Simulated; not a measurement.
Reactions of `BC1=CB1`.

Gas-phase electronic energies from the program, PBE0-D4/def2-TZVP geometries. CCSD(T)/CBS is the MP2 limit (def2-TZVPP, def2-QZVPP) plus CCSD(T) − MP2 in def2-TZVPP, frozen cores. This one scheme is used for every species. Functionals use def2-TZVPP. B3LYP here is the variant with VWN-RPA as its local correlation; programs differ in this. One conformer a species, not always the lowest.

```csv
reaction,ωB97X-V (eV),B3LYP-D4 (eV),HF/CBS(def2) (eV),ωB97M-V (eV),CCSD(T)/CBS(def2) (eV)
`BC1=CB1` + `C=C(O)[SiH3]` → `BOC(=C)[SiH3]` + `B1C=C1`,-0.94,-0.92,-1.27,-0.90,-0.91
`BC1=CB1` + `C=N` → `BN=C` + `B1C=C1`,-0.71,-0.80,-0.88,-0.68,-0.64
`BC1=CB1` + `CBS[SiH2]C` → `BS[SiH2]C` + `CBC1=CB1`,-0.01,-0.02,-0.28,0.04,0.04
`BC1=CB1` + `CBN[SiH2]C` → `BN[SiH2]C` + `CBC1=CB1`,-0.07,-0.09,-0.35,-0.03,-0.02
`BC1=CB1` + `BC` → `CBC1=CB1` + BH₃,0.01,0.01,-0.24,0.07,0.05
`BC1=CB1` + `CNBN` → `BNBNC` + `B1C=C1`,-0.71,-0.69,-0.97,-0.67,-0.69
```

Largest T1 diagnostic: 0.016, for `BN=C`.

Wall-clock times of runs on species here: PBE0-D4/def2-TZVP vibrational analysis (14 runs), 3.5 s to 4.5 min each. They ran on 2 to 4 threads of various AMD EPYC, Arm Neoverse and Intel Xeon processors (where recorded). Some shared hosts; development build.
